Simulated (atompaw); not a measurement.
## Pseudopotential generation for osmium (Os): PAW (atompaw), LDA (PW92), scalar-relativistic.

Input for atompaw 4.2.0.5:

```
Os 76
LDA-PW scalarrelativistic loggrid 2001 logderivrange -2 5 176
6 6 5 4 0 0
6 1 0
5 2 6
0 0 0
c
c
c
c
c
v
c
c
c
c
v
c
c
v
c
2
2.85 2.65 2.50 2.40
y
3.45
n
y
1.55
n
y
0.05
n
bloechl sinc
3 0 vpsmatchnc
PWSCFOUT
UPFDX 0.0125d0 UPFXMIN -7.d0 UPFZMESH 76.d0
END
```

Command:

```bash
atompaw < Os.input > Os.log
```

Resulting log (summary file):

```
Completed calculations for Os (AE)

 Exchange-correlation type: LDA, Perdew-Wang correlation

 Radial integration grid is logarithmic
 r0 =   9.0108695E-05 h =   6.8482608E-03   n =      2001 rmax =   8.0000000E+01

 Scalar relativistic calculation

 AEatom converged in  36 iterations
   nz     =  76.00
   delta  =       1.301374766890E-15

 All Electron Orbital energies:
  n  l      occupancy      energy
  1  0      2.0000000E+00 -5.4256578E+03
  2  0      2.0000000E+00 -9.4501981E+02
  3  0      2.0000000E+00 -2.1988731E+02
  4  0      2.0000000E+00 -4.6353821E+01
  5  0      2.0000000E+00 -6.7499472E+00
  6  0      2.0000000E+00 -4.6884394E-01
  2  1      6.0000000E+00 -8.2314079E+02
  3  1      6.0000000E+00 -1.8410912E+02
  4  1      6.0000000E+00 -3.4615247E+01
  5  1      6.0000000E+00 -3.7524475E+00
  6  1      0.0000000E+00 -1.0236989E-01
  3  2      1.0000000E+01 -1.4408715E+02
  4  2      1.0000000E+01 -2.0044654E+01
  5  2      6.0000000E+00 -4.7492086E-01
  4  3      1.4000000E+01 -3.8436280E+00

 Total energy
   Total                    :   -34488.03371463558142

 ---
 Completed calculations for Os (SC)

 Exchange-correlation type: LDA, Perdew-Wang correlation

 Radial integration grid is logarithmic
 r0 =   9.0108695E-05 h =   6.8482608E-03   n =      2001 rmax =   8.0000000E+01

 Scalar relativistic calculation

 SCatom converged in   4 iterations
   nz     =  76.00
   delta  =       1.331616216966E-15

 Valence Electron Orbital energies:
  n  l      occupancy      energy
   6  0      2.0000000E+00 -4.6884394E-01
   6  1      0.0000000E+00 -1.0236989E-01
   5  2      6.0000000E+00 -4.7492087E-01

 Total energy
   Total                    :   -34488.03371464290103
   Valence                  :     -677.27054379645961

 PAW parameters:
       lmax =            2
         rc =    2.8683632900909446
        irc =         1515
   rc_shape =    2.6602184883267723
    rc_vloc =    2.5012028522012519
    rc_core =    2.4005087185340304
   Vloc: VPS match (norm-conservation) with l= 3;e=   0.0000E+00
   Projector type: Bloechl + Gram-Schmidt ortho.
   Sinc^2 compensation charge shape zeroed at   2.6602E+00

 Number of basis functions     6
 No.   n  nodes  l      Energy         Cp coeff         Occ
  1    6    5    0   -0.4688439E+00 -0.1197815E+02  0.2000000E+01
  2  999    6    0    0.3450000E+01 -0.1714039E+02  0.0000000E+00
  3    6    4    1   -0.1023699E+00 -0.1064025E+02  0.0000000E+00
  4  999    5    1    0.1550000E+01 -0.2074339E+01  0.0000000E+00
  5    5    2    2   -0.4749209E+00  0.5142374E+00  0.6000000E+01
  6  999    3    2    0.5000000E-01  0.4879063E+00  0.0000000E+00

 Eigenvalues of overlap operator (in the basis of projectors):
    1        3.93513095E-02
    2        5.16376517E-02
    3        6.73162933E-02
    4        1.31084371E-01
    5        1.53208376E+00
    6        6.94241502E+00

 Orbital leakage outside PAW augmentation regions
   orb  is_core?  %out_of_sphere
   1 0    T           0.00
   2 0    T           0.00
   3 0    T           0.00
   4 0    T           0.00
   5 0    T           0.01
   6 0    F          47.72
   2 1    T           0.00
   3 1    T           0.00
   4 1    T           0.00
   5 1    T           0.17
   6 1    F          82.78
   3 2    T           0.00
   4 2    T           0.00
   5 2    F          10.35
   4 3    T           0.00

 Summary of PAW energies
   Total valence energy     :   -677.27054830027862
   Smooth energy            :      2.64245290439326
   One center               :   -679.91300120467190
   Smooth kinetic           :     26.92132170729918
   Vloc energy              :    -18.49985657397901
   Smooth exch-corr         :     -9.16149678342172
   One-center xc            :   -647.51786088508834
```

Note: ghost states, extra bound levels that the all-electron valence spectrum of the same l lacks: s at -77.7 eV, p at -18.4 eV. A true bound ghost makes a file unfit for plane-wave use.

The run took about 13 s on one core of a shared server CPU.
